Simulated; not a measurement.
Reaction (substitution at a C–Sn bond): `C[O][Sn]([CH3])([SH])[Cl]` + `O[SiH](F)[O][GeH3]` → `CO[SiH](F)[O][GeH3]` + `C[O][SnH]([SH])[Cl]`

Calculated with an electronic-structure code (gas phase, PBE0-D4/def2-TZVP geometries, no zero-point term in ΔE). CCSD(T)/CBS adds triple-zeta CCSD(T) − MP2 to the extrapolated MP2 energy (def2 sets, frozen cores). DFT in def2-TZVPP. Elements past krypton have def2 core potentials. For Ge, Sn outer-core shells are correlated without core-valence functions, which leaves a few kJ/mol of doubt a bond. Scalar relativity is left out up to krypton. One conformer a species, not always the lowest.

`C[O][Sn]([CH3])([SH])[Cl]`:

Cartesian coordinates in Å:
```
C -0.014 2.318 -0.390
O -0.007 0.979 -0.830
Sn 0.259 -0.486 0.430
C 0.300 -2.266 -0.711
S -1.335 -0.304 2.204
Cl 2.295 -0.111 1.498
H -0.286 2.949 -1.240
H 0.973 2.634 -0.030
H -0.744 2.489 0.411
H -0.654 -2.383 -1.224
H 0.474 -3.113 -0.049
H 1.105 -2.186 -1.439
H -2.367 -0.520 1.370
```

`O[SiH](F)[O][GeH3]`:

Z-matrix (Å, degrees):
```
Si
F 1 1.596
O 1 1.604 2 111.1
O 1 1.633 2 108.1 3 118.5
H 1 1.472 2 106.4 3 -119.7
Ge 3 1.786 1 134.6 2 87.5
H 4 0.958 1 118.8 2 42.5
H 6 1.534 3 107.6 1 81.0
H 6 1.535 3 108.6 1 -40.1
H 6 1.532 3 104.9 1 -159.8
```

`CO[SiH](F)[O][GeH3]`:

Z-matrix (Å, degrees):
```
C
O 1 1.411
H 1 1.095 2 111.3
H 1 1.091 2 108.2 3 119.1
H 1 1.094 2 111.2 3 -121.5
Si 2 1.627 1 125.4 3 61.2
O 6 1.605 2 108.0 1 172.6
F 6 1.595 2 108.4 1 52.6
H 6 1.473 2 112.7 1 -64.6
Ge 7 1.786 6 133.3 2 -23.6
H 10 1.535 7 108.7 6 -45.6
H 10 1.534 7 107.9 6 75.6
H 10 1.533 7 104.8 6 -165.2
```

`C[O][SnH]([SH])[Cl]`:

Z-matrix (Å, degrees):
```
C
O 1 1.410
H 1 1.093 2 107.7
H 1 1.097 2 111.8 3 118.8
H 1 1.097 2 112.2 3 -118.9
Sn 2 1.945 1 120.6 3 174.0
Cl 6 2.327 2 106.6 1 61.8
S 6 2.386 2 110.4 1 -52.3
H 6 1.692 2 106.2 1 -179.0
H 8 1.344 6 91.3 2 102.1
```

```tsv
species	ωB97M-V energy (Eh)
`C[O][Sn]([CH3])([SH])[Cl]`	-1228.36098
`O[SiH](F)[O][GeH3]`	-2619.90317
`CO[SiH](F)[O][GeH3]`	-2659.18786
`C[O][SnH]([SH])[Cl]`	-1189.04007
```

Q: Work out ΔE.

A: ΔE = (-2659.18786) + (-1189.04007) − (-1228.36098) − (-2619.90317) = 0.03622 Eh = +95.1 kJ/mol. CCSD(T)/CBS gives +104.2 kJ/mol.

Largest T1 diagnostic among the species: 0.013.

In def2-TZVPP, CCSD(T) changes the Hartree–Fock value by +18.6 kJ/mol (the triples alone add +2.1 kJ/mol) and MP2 changes it by +29.4 kJ/mol.

Wall times of runs on species here (10 to 13 atoms): PBE0-D4/def2-TZVPP single point (4 runs), 2.4 to 6 s each on 2 to 4 threads, plus one NVIDIA H100 GPU for 2 of the runs; wB97M-V/def2-TZVPP single point (4 runs), 7.5 to 12 s each on 2 to 4 threads, plus one NVIDIA H100 GPU for 2 of the runs; PBE0-D4/def2-TZVP relaxation (4 runs), 20 s to 2.7 min each on 2 to 4 threads, plus one NVIDIA H100 GPU for 2 of the runs; PBE0-D4/def2-TZVP vibrational analysis (3 runs), 1.8 to 2.4 min each on 3 to 4 threads, plus one NVIDIA H100 GPU for one of the runs. They ran on AMD EPYC 7R13 or Intel Xeon Platinum 8581C (where recorded). Some hosts and some GPUs were shared, so the times are rough. The program was a development build.
